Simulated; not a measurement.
Reactions of CH7GaSn (`[CH3][SnH2][GaH2]`).

Calculated with an electronic-structure code (gas phase, PBE0-D4/def2-TZVP geometries, no zero-point term in ΔE). CBS: MP2 limit from def2 TZ/QZ plus the TZ coupled-cluster correction, frozen cores. This one scheme is used for every species. DFT in def2-TZVPP. Elements past krypton have def2 core potentials. For As, Ga, Sb, Sn, Te outer-core shells are correlated without core-valence functions, which leaves a few kJ/mol of doubt a bond. Scalar relativity is left out up to krypton. One conformer a species, not always the lowest.

```csv
reaction,CCSD(T)/CBS(def2) (eV)
`[CH3][SnH2][GaH2]` + H₂ → `[CH3][SnH3]` + `[GaH3]`,0.42
`[CH3][SnH2][GaH2]` + `[OH][SbH2]` → `[GaH2][O][SbH2]` + `[CH3][SnH3]`,?
`[CH3][SnH2][GaH2]` + H–F → `[F][GaH2]` + `[CH3][SnH3]`,?
`[CH3][SnH2][GaH2]` + ethanol → `CC[O][GaH2]` + `[CH3][SnH3]`,-0.10
`[CH3][SnH2][GaH2]` + `Cc1ccon1` → `Cc1cc(C)on1` + `[GaH2][SnH3]`,0.04
`[CH3][SnH2][GaH2]` + `N=C=O` → `[CH3][SnH2][N]=C=O` + `[GaH3]`,-0.01
`[CH3][SnH2][GaH2]` + silanol → `[SiH3][O][GaH2]` + `[CH3][SnH3]`,?
`[CH3][SnH2][GaH2]` + `CB[TeH]` → `CB[Te]C` + `[GaH2][SnH3]`,0.17
`[CH3][SnH2][GaH2]` + `C[SiH3]` → `C[SiH2][SnH2][CH3]` + `[GaH3]`,0.33
`[CH3][SnH2][GaH2]` + arsine → `[GaH2][AsH2]` + `[CH3][SnH3]`,-0.09
```

**Question.** Fill in the missing values. (Best estimate.)

**Answer.** The calculation gave: `[CH3][SnH2][GaH2]` + `[OH][SbH2]` → `[GaH2][O][SbH2]` + `[CH3][SnH3]`: -0.27 eV; `[CH3][SnH2][GaH2]` + H–F → `[F][GaH2]` + `[CH3][SnH3]`: -0.41 eV; `[CH3][SnH2][GaH2]` + silanol → `[SiH3][O][GaH2]` + `[CH3][SnH3]`: -0.32 eV.

Largest T1 diagnostic: 0.018, for `N=C=O`.

Wall times of runs on species here (2 to 14 atoms): PBE0-D4/def2-TZVPP single point (23 runs), 0.05 to 6 s each on 2 to 4 threads, plus one NVIDIA H100 GPU for 2 of the runs; PBE0-D4/def2-TZVP vibrational analysis (21 runs), 0.15 s to 4.2 min each on 2 to 4 threads, plus one NVIDIA H100 GPU for 2 of the runs. They ran on various AMD EPYC, Arm Neoverse and Intel Xeon processors (where recorded). Some hosts and some GPUs were shared with other jobs. The program was a development build.
